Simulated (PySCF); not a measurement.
**Pa⁶⁸⁺: ionisation energy**

Pa⁶⁸⁺ [Ar] 3d5 (6S) → Pa⁶⁹⁺ [Ar] 3d4 (5D), as a difference of total energies. All numbers are calculated (PySCF 2.14, scalar relativity by spin-free X2C-1e, in an even-tempered Gaussian basis (17 s from 21 bohr⁻², ratio 2.5; 13 p from 27 bohr⁻², ratio 2.5; 7 d from 27 bohr⁻², ratio 2.5; 4 f from 100 bohr⁻², ratio 2.7; 3 g from 150 bohr⁻², ratio 2.7)). Correlated levels: outer shells: [Ne] frozen; virtual orbitals above 40 to 60 times the deepest correlated orbital energy dropped. The calculations carry no spin-orbit coupling.

| method | ionisation energy (eV) |
| --- | --- |
| UHF | 8149.6 |
| LDA | 8143.0 |
| PBE | 8142.6 |
| PBE0 | 8144.8 |
| r2SCAN | 8146.0 |
| r2SCAN0 | 8147.3 |
| M06-L | 8148.6 |
| MP2 (outer shells) | 8149.8 |
| SCS-MP2 (outer shells) | 8149.3 |

Spin-orbit coupling is strong in these open shells (close to jj coupling). The scalar numbers leave it out and a first-order estimate fails, so it can dominate the gap to the real levels.

Breit and QED terms and the two-electron picture change are absent.

For comparison: 8040 ± 50 eV (theoretical estimate listed by NIST; NIST Atomic Spectra Database, ionization energies).
